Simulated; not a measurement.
`C[O][In]([SH])[Cl]` + HBr → `C[O][In]([Cl])[Br]` + H₂S at 400 K and 1 bar (ligand exchange at the In–S bond).

Isolated molecules relaxed with PBE0-D4/def2-TZVP; ΔE leaves out vibrations. CCSD(T)/CBS adds triple-zeta CCSD(T) − MP2 to the extrapolated MP2 energy (def2 sets, frozen cores). This one scheme is used for every species. def2 core potentials past Kr. For Br, In outer-core shells are correlated without core-valence functions, which leaves a few kJ/mol of doubt a bond. Scalar relativity is left out up to krypton. Each species was taken in one conformer, which may not be the lowest.

| species | CCSD(T)/CBS energy (Eh) | H − E (kJ/mol) | S (J/(mol·K)) |
| --- | --- | --- | --- |
| `C[O][In]([SH])[Cl]` | -1163.08798 | 173.2 | 450.3 |
| HBr | -2573.91920 | 27.6 | 207.2 |
| `C[O][In]([Cl])[Br]` | -3338.04885 | 148.4 | 447.4 |
| H₂S | -398.97279 | 53.4 | 215.9 |

H − E and S are ideal-gas, rigid-rotor, harmonic terms from PBE0-D4/def2-TZVP, for one conformer and one mirror image of each species. 1 Eh = 2625.50 kJ/mol, R = 8.31446 J/(mol·K).

Task: By hand: ΔE, ΔH, ΔS and ΔG.

Result: ΔE = (-3338.04885) + (-398.97279) − (-1163.08798) − (-2573.91920) = -0.01446 Eh = -38.0 kJ/mol. Δ(H − E) = 148.4 + 53.4 − 173.2 − 27.6 = 1.0, so ΔH = -37.0 kJ/mol. ΔS = 447.4 + 215.9 − 450.3 − 207.2 = 5.8 J/(mol·K). ΔG = -37.0 − 400 × (5.8)/1000 = -39.3 kJ/mol.

Task: By hand: the equilibrium constant, and the temperature at which ΔG would vanish if ΔH and ΔS stayed fixed.

Result: log₁₀ K = −ΔG/(RT ln 10) = 5.1. ΔH and −TΔS have one sign here, so there is no such temperature. One of them is within its doubt of zero, so this could turn.

The number of gas molecules stays the same, so ΔS is small and ΔH decides. A doubt of 5 kJ/mol in ΔE shifts log₁₀ K by 0.7 here. Other conformers and mirror images would add mixing entropy, several J/(mol·K) or more a flexible species. Modes under 60 cm⁻¹, often nearly free rotors, make the harmonic entropy too high. These are equilibria of isolated gas molecules and say nothing of rates. Largest T1 diagnostic: 0.015 (customary marks: 0.02 for closed shells, 0.045 for open ones).

Wall-clock times of runs on species here (2 to 9 atoms): PBE0-D4/def2-TZVP relaxation (4 runs), 0.6 s to 1.9 min each on 2 to 4 threads, plus one NVIDIA H100 GPU for one of the runs; PBE0-D4/def2-TZVP vibrational analysis (4 runs), 2.9 s to 2.9 min each on 2 to 4 threads, plus one NVIDIA H100 GPU for one of the runs. They ran on AMD EPYC 7R13 or Arm Neoverse V2 (where recorded). Some hosts and some GPUs were shared with other jobs. The program was a development build.
